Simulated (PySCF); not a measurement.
Cards and structures have been mixed up. Pair them.

Structures:
1. `[NH2][GeH]1[S]CC[S]1`
2. `C1CC[AsH]CC1`
3. `NCC1=CC=C(F)C=C1`
4. `[CH2]=[Nb]([S]C)([S]C)[S]C`
5. `[Sb]([F])([F])[F]`

Card P (geometry PBE0-D3(BJ)/def2-SVP):
* Rotational constants A, B, C: 3.837, 1.907, 1.424 GHz
* Static isotropic polarisability (CAM-B3LYP/def2-SVPD): 88.2 au
* Isotropic shieldings of nuclei other than C and H, by class (GIAO PBE0/pcSseg-1): 1510 (1 As) ppm
* Strongest line among the 10 lowest singlet transitions (TDDFT CAM-B3LYP/def2-SVPD): S3 at 6.89 eV (180 nm, f = 0.158)
* Lowest triplet excitation (Tamm–Dancoff) (TDA CAM-B3LYP/def2-SVPD): 5.14 eV
* 13C chemical shifts (computed TMS as zero) by class (GIAO PBE0/pcSseg-1): 24.3 (1 C), 22.2 (2 C), 12.8 (2 C) ppm
* Largest of the computed one-bond spin–spin couplings (means over like bonds) (B3LYP/pcJ-1 (pcSseg-1 on As), spin–dipole term left out): 13C–1H +140.3 (×4), 13C–1H +132.5 (×4), 13C–1H +131.6 (×2), 13C–13C +36.2 (×2), 13C–13C +34.7 (×2) Hz

Card Q (geometry PBE0-D3(BJ)/def2-SVP):
- Rotational constants A, B, C: 4.504, 0.927, 0.820 GHz
- Static isotropic polarisability (CAM-B3LYP/def2-SVPD): 89.4 au
- Largest of the computed one-bond spin–spin couplings (means over like bonds) (B3LYP/pcJ-1, spin–dipole term left out for some pairs): 19F–13C -314.0, 13C–1H +169.3 (×2), 13C–1H +164.5 (×2), 13C–1H +140.1 (×2), 15N–1H -63.5 (×2) Hz
- Isotropic shieldings of nuclei other than C and H, by class (GIAO B97-2/pcSseg-1): 206 (1 N), 292 (1 F) ppm
- Dipole moment (CAM-B3LYP/def2-SVPD): 0.33 D
- Strongest line among the 10 lowest singlet transitions (TDDFT CAM-B3LYP/def2-SVPD): S6 at 7.03 eV (176 nm, f = 0.493)
- Lowest triplet excitation (Tamm–Dancoff) (TDA CAM-B3LYP/def2-SVPD): 4.03 eV

Card R (geometry PBE0-D3(BJ)/def2-SVP):
- Rotational constants A, B, C: 2.178, 1.601, 1.062 GHz
- Static isotropic polarisability (CAM-B3LYP/def2-SVPD): 100.8 au
- Vertical ionisation energy (ΔSCF CAM-B3LYP/def2-SVPD): 8.92 eV
- Dipole moment (CAM-B3LYP/def2-SVPD): 1.32 D
- Lowest triplet excitation (Tamm–Dancoff) (TDA CAM-B3LYP/def2-SVPD): 4.92 eV

Card S (geometry PBE0-D3(BJ)/def2-SVP):
- Rotational constants A, B, C: 0.847, 0.795, 0.556 GHz
- Static isotropic polarisability (CAM-B3LYP/def2-SVPD): 165.8 au
- Strongest line among the 10 lowest singlet transitions (TDDFT CAM-B3LYP/def2-SVPD): S7 at 4.37 eV (284 nm, f = 0.046)
- 13C chemical shifts (computed TMS as zero) by class (GIAO B3LYP/pcSseg-1 (def2-TZVP on Nb)): 240.8 (1 C), 25.0 (3 C) ppm
- HOMO energy (CAM-B3LYP/def2-SVPD): -8.09 eV

Card T (geometry PBE0-D3(BJ)/def2-SVP):
* Rotational constants A, B, C: 4.397, 4.385, 3.321 GHz
* Static isotropic polarisability (PBE0/def2-SVPD): 36.9 au
* Lowest singlet excitation (TDDFT PBE0/def2-SVPD): 7.13 eV (174 nm, f = 0.304 summed over 2 states within 0.01 eV)
* Point group: C3v
* Lowest triplet excitation (Tamm–Dancoff) (TDA PBE0/def2-SVPD): 5.55 eV
* Dipole moment (PBE0/def2-SVPD): 4.04 D

Each SMILES stands for a single optimised conformer of the isolated species (atoms past krypton carry core potentials, spin–orbit coupling is left out). Electronic properties by PySCF. NMR classes are plain means over equivalent atoms (diastereotopic ones count apart unless rotation or inversion swaps them), as if these changed places fast.

Which card belongs to which structure?

P = 2, Q = 3, R = 1, S = 4, T = 5. What ties each card to its structure:
- 1 (card R), C2H7GeNS2, monoisotopic mass 182.9 u, 6 heavy atoms: an asymmetric top with C = 1.062 GHz; polarisability 100.8 au for 90 electrons; dipole 1.32 D.
- 2 (card P), C5H11As, monoisotopic mass 146.0 u, 6 heavy atoms: 5 C in 3 classes; the least shielded carbon (24.3 ppm) is a ring CH2 carbon; an asymmetric top with C = 1.424 GHz; polarisability 88.2 au for 74 electrons. NMR values of atoms bound to As lack the spin–orbit term that these neighbours bring.
- 3 (card Q), C7H8FN, monoisotopic mass 125.1 u, 9 heavy atoms: an asymmetric top with C = 0.820 GHz; polarisability 89.4 au for 66 electrons; dipole 0.33 D.
- 4 (card S), C4H11NbS3, monoisotopic mass 247.9 u, 8 heavy atoms: 4 C in 2 classes; the least shielded carbon (240.8 ppm) is a carbon bonded to Nb and 2 H; an asymmetric top with C = 0.556 GHz, the lowest such constant on the cards; polarisability 165.8 au for 124 electrons. NMR values of atoms bound to Nb lack the spin–orbit term that these neighbours bring.
- 5 (card T), SbF3, monoisotopic mass 177.9 u, 4 heavy atoms: point group C3v; an oblate symmetric top (constants that symmetry makes equal differ by optimisation noise) with C = 3.321 GHz, the highest such constant on the cards; polarisability 36.9 au for 78 electrons; dipole 4.04 D.

Timing: 15 timed runs behind this (inputs of 4 to 19 atoms) took 6.1 s to 19 min of wall time each (median 1.9 min), on one thread of Intel Xeon at 2.5 GHz (where recorded). For example: TDDFT PBE0/def2-SVPD (4 atoms), 10 s; B97-2/pcSseg-1 NMR shielding (17 atoms), 24 s; PBE0/pcSseg-1 NMR shielding (17 atoms), 44 s; PBE0-D3(BJ)/def2-SVP geometry optimisation (5 runs, 4 to 19 atoms), 6.1 s to 19 min each; B3LYP/pcSseg-1 Nb:def2-TZVP NMR shielding (19 atoms), 2.5 min; TDDFT CAM-B3LYP/def2-SVPD (4 runs, 13 to 19 atoms), 2.7 to 5.6 min each. The times give a sense of scale, and aren't a controlled comparison. Some hosts were shared with other jobs, which can slow a run.
